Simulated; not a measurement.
Values are calculated unless marked as measured or tabulated.
All-electron atom: the plutonium ion Pu57+ in [Kr] 4d1 (the NIST ground configuration).

Level of theory: scalar-relativistic Kohn-Sham, LB94 model potential, spin-polarised, spherical densities, finite nucleus; open shells are filled with parallel spins first (spin-orbit coupling, left out, can overturn this in heavy ions); Fermi nuclear charge, rms radius 5.8948 fm (a radial shooting solver on a logarithmic mesh with Libxc functionals).

Energy parts (hartree):
part                   energy
kinetic            32497.4944
electron-nucleus  -63976.8652
Hartree             4849.1711
(The LB94 potential has no energy functional, so no total or exchange-correlation energy is given.)

Orbitals (lengths in bohr, moments of r in powers of bohr; <r^-3> diverges for s and p1/2; r(max) is where P^2 peaks):
| orbital | occ. | eigenvalue (hartree) | r(max) | <r^2> | <r^-3> | <r> |
|---|---|---|---|---|---|---|
| 1s down | 1 | -4622.750 | 0.007809 | 0.0002457 | - | 0.01321 |
| 1s up | 1 | -4622.748 | 0.007809 | 0.0002457 | - | 0.01321 |
| 2s up | 1 | -968.9008 | 0.04666 | 0.003650 | - | 0.05535 |
| 2s down | 1 | -968.8833 | 0.04666 | 0.003650 | - | 0.05535 |
| 2p up | 3 | -820.4562 | 0.04010 | 0.003295 | 52470 | 0.05184 |
| 2p down | 3 | -820.4427 | 0.04010 | 0.003295 | 52470 | 0.05184 |
| 3s up | 1 | -330.9708 | 0.1316 | 0.02285 | - | 0.1413 |
| 3s down | 1 | -330.9593 | 0.1316 | 0.02286 | - | 0.1414 |
| 3p up | 3 | -289.6091 | 0.1345 | 0.02443 | 13250 | 0.1452 |
| 3p down | 3 | -289.6011 | 0.1345 | 0.02443 | 13240 | 0.1452 |
| 3d up | 5 | -255.9109 | 0.1096 | 0.02014 | 1452 | 0.1316 |
| 3d down | 5 | -255.8790 | 0.1096 | 0.02014 | 1451 | 0.1316 |
| 4s up | 1 | -156.8959 | 0.2790 | 0.09022 | - | 0.2831 |
| 4s down | 1 | -156.8165 | 0.2789 | 0.09016 | - | 0.2830 |
| 4p up | 3 | -141.6815 | 0.2938 | 0.09995 | 4537 | 0.2971 |
| 4p down | 3 | -141.5915 | 0.2937 | 0.09989 | 4544 | 0.2970 |
| 4d up | 1 | -128.3625 | 0.2877 | 0.09885 | 494.3 | 0.2939 |
| 4d down | 0 | -128.2812 | 0.2875 | 0.09878 | 495.4 | 0.2938 |
| 5s up | 0 | -91.82769 | 0.4953 | 0.2562 | - | 0.4784 |
| 5s down | 0 | -91.77098 | 0.4954 | 0.2563 | - | 0.4786 |
| 5p up | 0 | -84.74386 | 0.5223 | 0.2829 | 2094 | 0.5017 |
| 5p down | 0 | -84.69214 | 0.5224 | 0.2831 | 2093 | 0.5019 |

The highest occupied level is 4d up at -3492.9 eV. For comparison, the ionisation energy in NIST's Atomic Spectra Database is 3527 eV (theoretical). In exact Kohn-Sham theory the highest level is minus the ionisation energy; the functional's error, spin-orbit coupling or QED terms that a run lacks, the filling of open shells and the uncertainty of a tabulated value can all part the two. The spin density at the nucleus is -39.17 e/bohr^3 (1s 3.93, 2s -42.72, 3s 71.25, 4s -71.63). Spin moment in Bohr magnetons: 1. The electron density at the nucleus is 8.041e+06 e/bohr^3 (large components only). Summed over all electrons, <r^2> = 1.300 bohr^2, which gives a Langevin (diamagnetic) susceptibility term of -1.03 x 10^-6 cm^3/mol. The density falls to 0.001 e/bohr^3 at r = 0.79 bohr.

Timing: the run behind this took 0.38 s of wall time on one thread (processor not recorded).
